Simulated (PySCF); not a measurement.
B(F)(Cl)2(NH3) (BCl2FH3N), SMILES ClB(Cl)F.N (of its parts, which are bonded in the computed structure), neutral, multiplicity 1.

Coordinates come from a TPSSh-D3(BJ)/def2-SVP optimisation.

The numbers are results of PBE/def2-TZVP (PySCF), not measurements.

Symmetry labels are those of the subgroup Cs that the program uses (full group Cs).

List the valence orbital energies around the gap with their symmetry. (The exact figures need the calculation; the answer reports its results.)


```
orbital  symmetry  energy (eV)
-------  --------  -----------
HOMO−7         A"       -10.69
HOMO−6         A'       -10.66
HOMO−5         A'        -8.98
HOMO−4         A"        -8.39
HOMO−3         A'        -7.52
HOMO−2         A'        -7.36
HOMO−1         A"        -7.11
HOMO           A"        -6.73
LUMO           A'        -1.14
LUMO+1         A"         0.48
LUMO+2         A'         0.58
LUMO+3         A'         1.35
```
